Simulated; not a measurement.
The numbers below are computed, except where a source is named.
Eu, 63 electrons, occupied as [Kr] 4d10 4f7 5s2 5p5.75 6s2 6p0.25 (fractional occupations, a model configuration). Level of theory: Dirac Kohn-Sham, BP86, spin-unpolarised, spherical densities, point nucleus; open shells fill j = l - 1/2 first (a radial shooting solver on a logarithmic mesh with Libxc functionals).

Normalised radial functions P(r) = r R(r) (large component), r in bohr:

```
   r/bohr * 5p1/2, o 5p3/2, + 6p1/2 (the largest magnitude, 0.913, reaches the edge; | marks zero, & curves that meet)
 0.003941                             &
 0.005428                             &*
 0.007475                             +&
  0.01029                             +o*
  0.01418                             |+o*
  0.01952                             |+ o*
  0.02688                             |+  o*
  0.03702                             | +   &
  0.05099                             | +   &
  0.07021                             |+  *o
  0.09669                            *&
   0.1332                      *o   + |
   0.1834                    &      + |
   0.2525                         o* +|
   0.3478                             | +    o *
   0.4789                             |  +         o*
   0.6595                             +  * o
   0.9083             *  o        +   |
    1.251  * o                  +     |
    1.723     &                     + |
    2.372              o *            |    +
    3.267                       o *   |          +
    4.499                            &|             +
    6.195                             &           +
    8.532                             &      +
    11.75                             & +
    16.18                             &+
```

5p1/2: eigenvalue -27.749 eV, 3 radial nodes at r = 0.0919, 0.274, 0.694 bohr, <r> = 1.56 bohr, 90 % of the charge inside 2.29 bohr. 5p3/2: eigenvalue -23.915 eV, 3 radial nodes at r = 0.0986, 0.289, 0.730 bohr, <r> = 1.66 bohr, 90 % of the charge inside 2.44 bohr. 6p1/2: eigenvalue -1.688 eV, 4 radial nodes at r = 0.0918, 0.273, 0.681, 1.92 bohr, <r> = 5.44 bohr, 90 % of the charge inside 8.13 bohr.

Timing: the calculation behind this took 0.24 s of wall time on one thread (processor not recorded).
